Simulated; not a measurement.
Two isomers of CH5ClO2Si: A = `CO[SiH](O)Cl`, B = `OC(Cl)O[SiH3]`.

Computed with an electronic-structure code on PBE0-D4/def2-TZVP structures; ΔE is electronic, products minus reactants. CCSD(T)/CBS adds triple-zeta CCSD(T) − MP2 to the extrapolated MP2 energy (def2 sets, frozen cores). Functionals use def2-TZVPP. B3LYP here is the variant with VWN-RPA as its local correlation; programs differ in this. One conformer a species, not always the lowest.

A:

Z-matrix (Å, degrees):
```
C
O 1 1.411
H 1 1.095 2 111.2
H 1 1.094 2 111.2 3 121.5
H 1 1.090 2 107.9 3 -119.1
Si 2 1.623 1 126.5 3 -65.0
Cl 6 2.059 2 108.1 1 -50.2
O 6 1.621 2 109.2 1 -171.5
H 6 1.472 2 113.4 1 69.1
H 8 0.959 6 118.6 2 55.2
```

B:

```xyz
10

O    -1.0640   -0.8444   -1.0729
C    -0.3287   -1.1152    0.0492
Cl    0.3882   -2.7679   -0.0257
O     0.7098   -0.2393    0.2444
Si    0.4865    1.4025    0.3977
H    -0.4860   -0.9150   -1.8427
H    -1.0244   -1.1292    0.8904
H     0.2480    2.0376   -0.9214
H     1.7431    1.9087    0.9902
H    -0.6726    1.6623    1.2908
```

(1) Which is lower in electronic energy at CCSD(T)/CBS, and by how much? (An estimate is asked.)

(2) Give E(B) − E(A) in kcal/mol with B3LYP-D4, MP2/def2-TZVPP, CCSD(T)/def2-TZVPP, B2PLYP, ωB97M-V, PBE0-D4, HF/def2-TZVPP. (An estimate is asked.)

Largest T1 diagnostic: 0.012.

Answers

(1) Computed: A, by 76.9 kcal/mol.

(2) The calculation gave: B3LYP-D4 74.7, MP2/def2-TZVPP 77.9, CCSD(T)/def2-TZVPP 75.2, B2PLYP 76.0, ωB97M-V 75.4, PBE0-D4 73.5, HF/def2-TZVPP 78.3. None reverses the order clearly.

From PBE to PBE0 (25 % exact exchange), in def2-TZVPP and without D4, E(B) − E(A) moves by +2.8 kcal/mol.

Wall-clock times of runs on species here (10 atoms): PBE0-D4/def2-TZVPP single point (2 runs), 3 to 4.4 s each on 2 to 4 threads; B97M-V/def2-TZVPP single point, 9.5 s on 4 threads; PBE0-D4/def2-TZVP relaxation (2 runs), 45 to 63 s each on 2 to 4 threads, plus one NVIDIA H100 GPU for one of the runs; PBE0-D4/def2-TZVP vibrational analysis, 2.3 min on 4 threads. They ran on AMD EPYC 7R13 or Arm Neoverse V1. The hosts and some GPUs were shared, and the program was a development build.
